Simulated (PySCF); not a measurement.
Polarisability and C₆ of Sg⁷⁵⁺ (seaborgium, charge +75)

[Ar] 3d10 4s2 4p1, 2P determinant. Computed with PySCF 2.14 in an even-tempered Gaussian basis (17 s from 14 bohr⁻², ratio 2.5; 11 p from 18 bohr⁻², ratio 2.5; 7 d from 32 bohr⁻², ratio 2.5; 4 f from 83 bohr⁻², ratio 2.7; 4 g from 120 bohr⁻², ratio 2.7), with the non-relativistic Hamiltonian (point nucleus). Coupled (time-dependent) response in atomic units; α is the mean over directions.

```
method  mean α (bohr³)                α xx, yy, zz  C₆ (like pair)      S(−4)
   UHF         0.01406   0.01592, 0.01035, 0.01592        0.001011  0.0004018
  PBE0         0.01345  0.01526, 0.009835, 0.01526       0.0009441  0.0003737
```

S(−4) is the Cauchy moment in α(ω) = α(0) + S(−4) ω² + …

Spin-orbit coupling is absent.

α(iu) at UHF:

```csv
u (hartree),α(iu) (bohr³)
0,0.01406
0.700,0.01387
1.40,0.01332
2.80,0.01155
4.20,0.009555
5.60,0.007790
7.00,0.006377
10.5,0.004100
14.0,0.002875
21.0,0.001720
35.0,0.0009688
```

A single London oscillator, α(iu) = α/(1 + u²/ω²), gives C₆ = (3/4) ω α². Matching the computed C₆ needs ω = 4 × 0.001011 / (3 × 0.01406²) = 6.82 hartree.

For an ion, C₆ is the dispersion term alone; charge-induced terms of lower order in 1/R come first.

The components differ because the open shell of this determinant is not spherical; for a pure term their mean is the scalar polarisability.

A non-relativistic calculation at this Z misses sizeable relativistic shifts. Spin-orbit coupling, absent here, splits the open shell strongly.
